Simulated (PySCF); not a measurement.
Input of a response calculation (the driver script's job line, then coordinates in Å):

```
{"job": {"kind": "uv", "xc": "wB97X-D", "basis": "def2-SVPD", "nstates": 8, "ntriplets": 3}, "charge": 0, "multiplicity": 1}
C      3.088665    -0.362617    -0.356048
O      1.836955    -1.005887    -0.370404
C      0.785204    -0.174339    -0.272298
O     -0.398463    -0.790599    -0.292681
C     -1.413564     0.100715    -0.185113
C     -2.791000    -0.464444    -0.196383
C     -1.015025     1.389957    -0.083127
P      0.748923     1.541186    -0.120577
H      3.222320     0.207333     0.570012
H      3.180844     0.324531    -1.204039
H      3.837429    -1.148444    -0.426083
H     -3.518214     0.333352    -0.083499
H     -2.910427    -1.178620     0.617106
H     -2.974081    -0.988874    -1.133600
H     -1.683981     2.224738     0.009168
```

Method: TDDFT wB97X-D/def2-SVPD, vertical, gas phase, core orbitals frozen in the response (PySCF 2.14.0, density-fitted response routines). Job line and output are in the format of a driver script around the code.

Q: What does the script print for it, SCF cycles aside?

A: 
```
converged SCF energy = -686.0537940109

Static polarisability (au): isotropic 90.215, principal 62.782 92.220 115.641

Singlet excitations
state   eV       nm        f      main configurations
  1   5.1204    242.1   0.13634   H->L 0.95
  2   5.7355    216.2   0.00005   H->L+3 0.40, H->L+4 0.27, H->L+1 0.17
  3   5.9136    209.7   0.08895   H->L+2 0.81, H-1->L 0.16
  4   6.0192    206.0   0.01772   H->L+1 0.59, H->L+3 0.19, H->L+5 0.11
  5   6.5104    190.4   0.01761   H-2->L 0.94
  6   6.9000    179.7   0.28379   H-1->L 0.76, H->L+2 0.13
  7   6.9164    179.3   0.02785   H->L+4 0.34, H->L+3 0.25
  8   7.2204    171.7   0.00067   H->L+5 0.41, H->L+4 0.25, H->L+6 0.18

Triplet excitations (Tamm-Dancoff, eV): 3.3007 4.4554 5.4508
```

One conformer (not necessarily the lowest) at the GFN2-xTB geometry, without solvent, vibrations or thermal averaging.

H and L stand for HOMO and LUMO.

Shape of the structure used: `[CH3:1][O:2][c:3]1[o:4][c:5]([CH3:6])[cH:7][p:8]1`: C1–O2–C3–O4 180°.

Note: wB97X-D ran without an empirical dispersion term, which enters the total energy and its gradient alone.

Run time: the TDDFT wB97X-D/def2-SVPD run behind this (15 atoms in its input) took 1.8 min (wall time) on one thread (processor not recorded).
